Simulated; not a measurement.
Reactions of C₃H₁₀B₂, SMILES `BCCBC`.

Calculated with an electronic-structure code (gas phase, PBE0-D4/def2-TZVP geometries, no zero-point term in ΔE). CBS: MP2 limit from def2 TZ/QZ plus the TZ coupled-cluster correction, frozen cores. This one scheme is used for every species. Functionals use def2-TZVPP. Triplets are unrestricted, without spin–orbit coupling. For As outer-core shells are correlated without core-valence functions, which leaves a few kJ/mol of doubt a bond. Scalar relativity is left out up to krypton. One conformer a species, not always the lowest.

```tsv
reaction	B2PLYP (kJ/mol)	PBE0-D4 (kJ/mol)	ωB97M-V (kJ/mol)	MP2/CBS(def2) (kJ/mol)
`BCCBC` + `C#CN` → `C#CNC` + `BCCB`	67	56	63	56
`BCCBC` → `BCBCC`	-22	-22	-21	-20
`BCCBC` + CH₃OH → `CBCOC` + `BC`	14	19	16	29
`BCCBC` → `BB(C)CC`	10	6	12	16
`BCCBC` + H₂ → `BCCB` + CH₄	-32	-41	-35	-39
`BCCBC` → `BCBC` + `[CH2]` (triplet)	394	402	407	418
`BCCBC` + `[SiH3]C[AsH2]` → `B[AsH]C[SiH3]` + `CBCC`	-27	-29	-23	-30
`BCCBC` + H₂O → `CBCCO` + BH₃	81	89	84	97
`BCCBC` → `BCC(B)C`	41	24	31	20
`BCCBC` + `N=C(N)F` → `BNC(=N)F` + `CBCC`	-131	-124	-127	-125
```

Task: Give the CCSD(T)/CBS values in the same order. (Best estimate.)

Result: the program gave: 64, -21, 23, 11, -33, 406, -29, 90, 31, -128 kJ/mol.

Largest T1 diagnostic: 0.014, for `BNC(=N)F`.

Wall times of runs on species here (2 to 15 atoms): PBE0-D4/def2-TZVPP single point (22 runs), 0.05 to 5.5 s each; CCSD(T)/def2-TZVPP single point (22 runs), 0.1 s to 16 min each. They ran on 2 to 4 threads of various AMD EPYC, Arm Neoverse and Intel Xeon processors (where recorded). Some hosts were shared with other jobs. The program was a development build.
